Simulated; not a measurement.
Reactions of FH$_{3}$OSn, SMILES `[OH][SnH2][F]`.

Calculated with an electronic-structure code (gas phase, PBE0-D4/def2-TZVP geometries, no zero-point term in ΔE). CCSD(T)/CBS is the MP2 limit (def2-TZVPP, def2-QZVPP) plus CCSD(T) − MP2 in def2-TZVPP, frozen cores. This one scheme is used for every species, atoms too. Open shells (•) are unrestricted, without spin–orbit coupling. Spin–orbit coupling would lower the free atoms: a little for F, O; strongly for Sn. Elements past krypton have def2 core potentials. Bonds to Br, I, Sn are less sure, by a few kJ/mol each and by 10 to 20 or more in all where they break to atoms, as the def2 sets lack core-valence functions. Scalar relativity is left out up to krypton. One conformer a species, not always the lowest.

(1) Order these by ΔE at CCSD(T)/CBS, lowest first. (Best estimate.)
A. `[OH][SnH2][F]` + `OC(F)(F)F` → `[F][SnH2][O]C(F)(F)F` + H₂O
B. `[OH][SnH2][F]` + HI → `[F][SnH2][I]` + H₂O
C. `[OH][SnH2][F]` + F• → `[OH][SnH][F]`• + H–F
D. `[OH][SnH2][F]` + H₂S → `[F][SnH2][SH]` + H₂O
E. `[OH][SnH2][F]` + `[AlH3]` → `[OH][SnH2][AlH2]` + H–F
F. `[OH][SnH2][F]` + dimethylamine → `C[N](C)[SnH2][OH]` + H–F
G. `[OH][SnH2][F]` → F• + 3 H• + O• + Sn•
H. `[OH][SnH2][F]` + HBr → `[F][SnH2][Br]` + H₂O

Largest T1 diagnostic: 0.018, for `[OH][SnH][F]`•.

## Answers

(1) C (-2.75 eV), B (-0.93 eV), H (-0.84 eV), D (-0.41 eV), A (-0.18 eV), E (+0.23 eV), F (+0.63 eV), G (+18.70 eV).

Wall times of runs on species here (2 to 14 atoms): PBE0-D4/def2-TZVPP single point (16 runs), 0.15 to 6.5 s each on 2 threads, plus one NVIDIA H100 GPU for one of the runs; PBE0-D4/def2-TZVP vibrational analysis (14 runs), 0.8 s to 2 min each on 2 threads. They ran on AMD EPYC 7R13 or Arm Neoverse V1 (where recorded). Some hosts and some GPUs were shared, so the times are rough. The program was a development build.
